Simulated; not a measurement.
Results of a calculation; reference values are marked as such.
Correlation energies from several functionals, in hartree. Species: Cu [Ar] 3d10 4s1; Re [Xe] 4f14 5d5 6s2; Re [Xe] 4f14 5d5 6s2; Au+ [Xe] 4f14 5d10; Rg [Rn] 5f14 6d10 7s1. Code: a radial shooting solver on a logarithmic mesh with Libxc functionals. Model: non-relativistic Kohn-Sham, exchange-only B88, spin-polarised, spherical densities, point nucleus. Every spin shell is full or empty, so the densities are truly spherical. Functionals are evaluated on that one density, not self-consistently.

[
 {"functional": "PW92", "Cu": "-2.5412", "Re": "-7.6632", "Au+": "-8.1711", "Rg": "-12.083"},
 {"functional": "VWN5", "Cu": "-2.5534", "Re": "-7.6955", "Au+": "-8.2046", "Rg": "-12.129"},
 {"functional": "Chachiyo", "Cu": "-2.5012", "Re": "-7.5729", "Au+": "-8.0812", "Rg": "-11.964"},
 {"functional": "LYP", "Cu": "-1.3676", "Re": "-3.9884", "Au+": "-4.2617", "Rg": "-6.1959"},
 {"functional": "P86", "Cu": "-1.5224", "Re": "-5.0356", "Au+": "-5.4018", "Rg": "-8.2080"},
 {"functional": "AM05", "Cu": "-2.3380", "Re": "-7.2115", "Au+": "-7.6996", "Rg": "-11.465"},
 {"functional": "OP (B88)", "Cu": "-1.3164", "Re": "-3.8954", "Au+": "-4.1826", "Rg": "-6.1154"},
 {"functional": "TPSS", "Cu": "-1.3413", "Re": "-4.4677", "Au+": "-4.8103", "Rg": "-7.3389"},
 {"functional": "revTPSS", "Cu": "-1.3642", "Re": "-4.5088", "Au+": "-4.8501", "Rg": "-7.3894"},
 {"functional": "SCAN", "Cu": "-1.3630", "Re": "-4.5347", "Au+": "-4.8452", "Rg": "-7.3992"},
 {"functional": "B95", "Cu": "-1.5965", "Re": "-5.5377", "Au+": "-5.9632", "Rg": "-9.1854"},
 {"functional": "Tao-Mo", "Cu": "-1.2751", "Re": "-4.3660", "Au+": "-4.7051", "Rg": "-7.2174"}
]

Time and hardware: 5 timed runs behind this took 0.17 to 0.32 s of wall time each (median 0.25 s), on one thread (processor not recorded).
